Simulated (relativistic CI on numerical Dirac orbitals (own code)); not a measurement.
## Level scheme of Ds⁷¹⁺

Method of calculation: Dirac-Coulomb-Breit CI, KLI orbitals optimised for each configuration, model QED, unscaled Slater integrals (own radial code, finite nucleus).

CI space (outside the closed core [Ar] 3d10): 4s2.4p6.4d3, 4s2.4p6.4d2.4f, 4s2.4p5.4d4, 4s2.4p5.4d3.4f, 4s.4p6.4d4, 4s.4p6.4d3.4f, 4s2.4p6.4d.4f.5s, 4s2.4p6.4d2.5s, 4s2.4p6.4d2.5p, 4s2.4p5.4d3.5s, 4s2.4p6.4d2.5f, 4s2.4p6.4d.5s.5p, 4s.4p6.4d2.4f.5s, 4p6.4d4.4f, 4s2.4p6.4d2.6s, 4s2.4p6.4d2.6p, 4s2.4p6.4d2.6f, 4s2.4p6.4d2.7p, 4s2.4p6.4d.4f2, 4s2.4p6.4f3, 4s2.4p5.4d.4f3, 4s.4p6.4d.4f3, 4s2.4p6.4f2.5s, 4p6.4d5, 4p5.4d6, 4p5.4d5.4f, 4s2.4p6.4d.5s2, 4s2.4p6.4f.5s2, 4s2.4p5.4d.4f.5s2, 4s.4p6.4d.4f.5s2. Double excitations out of closed p, d and f shells are left out; levels of such configurations are missing from the list, as are those of other unlisted configurations, and high levels can miss mixing partners. These lack a partner that the ground configuration has and come out too high: 4s2.4p6.4d2.5p, 4s2.4p5.4d3.5s, 4s2.4p6.4d2.5f, 4s2.4p6.4d2.6s, 4s2.4p6.4d2.6p.

The lowest level is 4s2.4p6.4d3 2D_3/2, with 43 % of that term; Hund's rules for 4s2.4p6.4d3 give 4F with J = 3/2, of which the calculation keeps J, while another term leads.

| No. | Configuration | Term | J | E (10³ cm⁻¹) | % | Landé g | Lifetime (s) |
| --- | --- | --- | --- | --- | --- | --- | --- |
| 1 | 4s2.4p6.4d3 | 2D | 3/2 | 0.0 | 43 | 0.763 |  |
| 2 | 4s2.4p6.4d3 | 4F | 5/2 | 1126.2 | 77 | 1.059 | 3.39e-08 |
| 3 | 4s2.4p6.4d3 | 4P | 3/2 | 1156.3 | 37 | 1.143 | 4.39e-08 |
| 4 | 4s2.4p6.4d3 | 2H | 9/2 | 1183.1 | 51 | 1.016 |  |
| 5 | 4s2.4p6.4d3 | 2G | 7/2 | 1188.5 | 50 | 1.024 | 1.66e-05 |
| 6 | 4s2.4p6.4d3 | 4P | 1/2 | 1189.3 | 55 | 1.755 | 1.18e-07 |
| 7 | 4s2.4p6.4d3 | 2D | 5/2 | 1330.3 | 54 | 1.188 | 5.76e-07 |
| 8 | 4s2.4p6.4d3 | 4F | 7/2 | 2301.7 | 74 | 1.141 | 2.06e-08 |
| 9 | 4s2.4p6.4d3 | 4F | 9/2 | 2333.1 | 46 | 1.123 | 3.47e-08 |
| 10 | 4s2.4p6.4d3 | 4P | 3/2 | 2359.0 | 39 | 1.085 | 1.95e-08 |
| 11 | 4s2.4p6.4d3 | 4P | 5/2 | 2375.3 | 50 | 1.340 | 3.23e-08 |
| 12 | 4s2.4p6.4d3 | 2P | 1/2 | 2377.4 | 55 | 1.558 | 2.83e-08 |
| 13 | 4s2.4p6.4d3 | 2H | 11/2 | 2385.3 | 99 | 1.078 | 9.38e-08 |
| 14 | 4s2.4p6.4d3 | 2F | 7/2 | 2434.1 | 72 | 1.067 | 7.37e-08 |
| 15 | 4s2.4p6.4d3 | 2F | 5/2 | 2439.2 | 47 | 1.060 | 5.58e-08 |
| 16 | 4p5.4d4(1S) | 2P° | 3/2 | 2495.6 | 20 | 1.367 | 2.35e-11 |
| 17 | 4s2.4p6.4d3 | 2D | 3/2 | 2559.0 | 86 | 0.835 | 4.62e-08 |
| 18 | 4s2.4p6.4d3 | 2G | 9/2 | 3511.1 | 45 | 1.177 | 1.87e-08 |
| 19 | 4p5.4d4(3P) | 4D° | 5/2 | 3574.2 | 30 | 1.444 | 2.61e-11 |
| 20 | 4s2.4p6.4d3 | 2P | 3/2 | 3587.0 | 46 | 1.175 | 1.82e-08 |
| 21 | 4p5.4d4(5D) | 4P° | 1/2 | 3625.9 | 27 | 1.668 | 1.47e-11 |
| 22 | 4p5.4d4(3P) | 2D° | 3/2 | 3633.2 | 26 | 1.291 | 2.97e-11 |
| 23 | 4p5.4d4(1D) | 2F° | 7/2 | 3635.1 | 26 | 1.190 | 3.11e-11 |
| 24 | 4p5.4d4(3F) | 4F° | 9/2 | 3636.7 | 26 | 1.166 | 3.15e-11 |
| 25 | 4s2.4p6.4d3 | 2D | 5/2 | 3644.1 | 56 | 1.178 | 1.70e-08 |
| 26 | 4p5.4d4(1G) | 2H° | 11/2 | 3665.3 | 31 | 1.126 | 5.90e-11 |
| 27 | 4s2.4p5.4d4 | 2F° | 7/2 | 3684.0 | 21 | 1.102 | 1.88e-11 |
| 28 | 4p5.4d4(1G) | 2F° | 5/2 | 3711.7 | 24 | 1.032 | 1.64e-11 |
| 29 | 4p5.4d4(3F) | 4D° | 3/2 | 3747.4 | 21 | 1.355 | 1.73e-11 |
| 30 | 4p5.4d4(3F) | 4D° | 5/2 | 3757.5 | 21 | 1.191 | 9.58e-12 |
| 31 | 4p5.4d4(3F) | 2G° | 9/2 | 3776.1 | 33 | 1.105 | 4.95e-11 |
| 32 | 4p5.4d4(1G) | 2F° | 5/2 | 3796.5 | 25 | 0.905 | 1.63e-12 |
| 33 | 4p5.4d4(1F) | 2F° | 7/2 | 3797.9 | 26 | 1.126 | 3.17e-11 |
| 34 | 4p5.4d4(1F) | 2D° | 3/2 | 3843.9 | 26 | 0.828 | 1.12e-12 |
| 35 | 4p5.4d4(5D) | 4D° | 1/2 | 3851.9 | 23 | 0.746 | 7.65e-13 |
| 36 | 4d2(3F).4f | 4H° | 7/2 | 3957.3 | 44 | 0.815 | 9.92e-11 |
| 37 | 4d2(3F).4f | 4I° | 9/2 | 3967.0 | 56 | 0.813 | 8.12e-11 |
| 38 | 4d2(1D).4f | 2P° | 1/2 | 4150.3 | 28 | 0.726 | 2.08e-13 |
| 39 | 4d2(1S).4f | 2F° | 5/2 | 4157.3 | 43 | 0.842 | 7.91e-11 |
| 40 | 4d2(1D).4f | 2D° | 3/2 | 4397.6 | 28 | 0.806 | 1.06e-13 |
| 41 | 4d2(1D).4f | 2F° | 7/2 | 4410.7 | 26 | 1.077 | 2.59e-12 |
| 42 | 4d2(3F).4f | 4G° | 5/2 | 4428.1 | 22 | 0.968 | 2.00e-13 |
| 43 | 4d2(3F).4f | 4I° | 11/2 | 4441.4 | 28 | 1.012 | 3.35e-12 |
| 44 | 4d2(3F).4f | 4H° | 9/2 | 4448.6 | 30 | 1.034 | 3.17e-12 |
| 45 | 4d2(3F).4f | 2F° | 5/2 | 4455.7 | 25 | 1.033 | 1.46e-13 |
| 46 | 4d2(3F).4f | 4P° | 3/2 | 4457.0 | 26 | 1.457 | 1.33e-12 |
| 47 | 4d2(1S).4f | 2F° | 7/2 | 4596.4 | 33 | 1.138 | 3.27e-12 |
| 48 | 4p5.4d4(5D) | 6D° | 7/2 | 4717.4 | 28 | 1.383 | 1.34e-11 |
| 49 | 4p5.4d4(5D) | 6D° | 9/2 | 4724.2 | 25 | 1.240 | 4.28e-11 |
| 50 | 4p5.4d4(5D) | 4P° | 1/2 | 4755.2 | 34 | 1.591 | 4.18e-11 |
| 51 | 4p5.4d4(3F) | 4G° | 11/2 | 4765.9 | 35 | 1.186 | 3.61e-11 |
| 52 | 4p5.4d4(5D) | 4F° | 3/2 | 4767.6 | 27 | 1.298 | 8.52e-12 |
| 53 | 4p5.4d4(5D) | 6P° | 5/2 | 4778.6 | 24 | 1.359 | 3.52e-11 |
| 54 | 4p5.4d4(3H) | 4I° | 13/2 | 4795.6 | 45 | 1.142 | 4.45e-11 |
| 55 | 4p5.4d4(3G) | 4F° | 7/2 | 4801.2 | 21 | 1.063 | 9.28e-12 |
| 56 | 4s2.4p5.4d4 | 4G° | 11/2 | 4812.7 | 30 | 1.145 | 7.31e-11 |
| 57 | 4p5.4d4(1I) | 2K° | 15/2 | 4820.2 | 57 | 1.112 | 4.98e-05 |
| 58 | 4s2.4p5.4d4 | 2G° | 9/2 | 4822.4 | 31 | 1.150 | 2.44e-11 |
| 59 | 4p5.4d4(3F) | 4F° | 7/2 | 4826.3 | 27 | 1.226 | 8.29e-12 |
| 60 | 4p5.4d4(3F) | 4F° | 5/2 | 4832.1 | 22 | 1.083 | 3.07e-11 |
| 61 | 4p5.4d4(3D) | 4P° | 3/2 | 4848.0 | 26 | 1.425 | 6.74e-12 |
| 62 | 4p5.4d4(3G) | 2H° | 9/2 | 4848.9 | 40 | 1.069 | 8.84e-12 |
| 63 | 4p5.4d4(3P) | 4D° | 5/2 | 4851.8 | 26 | 1.215 | 4.08e-12 |
| 64 | 4p5.4d4(3P) | 4D° | 7/2 | 4875.0 | 28 | 1.137 | 2.79e-12 |
| 65 | 4p5.4d4(1I) | 2I° | 13/2 | 4881.8 | 57 | 1.085 | 6.48e-11 |
| 66 | 4p5.4d4(1G) | 2F° | 5/2 | 4884.6 | 29 | 1.029 | 2.41e-12 |
| 67 | 4p5.4d4(1G) | 2G° | 9/2 | 4885.6 | 34 | 1.115 | 3.63e-12 |
| 68 | 4p5.4d4(1G) | 2H° | 11/2 | 4886.6 | 50 | 1.075 | 2.90e-12 |
| 69 | 4p5.4d4(3F) | 2D° | 3/2 | 4911.8 | 42 | 0.818 | 4.85e-12 |
| 70 | 4p5.4d4(3H) | 4G° | 7/2 | 4924.6 | 27 | 1.095 | 1.71e-12 |

Energies count from the lowest computed level; ° marks odd parity; lifetimes are radiative, by E1, M1, E2, M2, E3 decay to levels of this space only; some are left blank where a channel outside the calculation adds to the decay or the decay crosses a small, uncertain gap. Percentages are summed over parent terms; the parents shown are those of the largest component, closed shells are left out there.

The mean weight of the leading LS term, summed over parents, in these 70 levels is 38 %, and that of the leading jj configuration (from the same eigenvectors) 93 %, so jj coupling describes them better and the LS labels are nominal.

At this charge energies of transitions that change n are usually good to better than 1 %, and those within a shell (Δn = 0) to a few per cent.

LS names give the leading component of a level, which can be under half, so a name can repeat, a term be missing and a line seem to break the LS rules.

Cost: the calculation behind this took 7.2 s on one thread of AMD EPYC 9B45 (Zen 5). The host was shared with other jobs, which can slow a run.
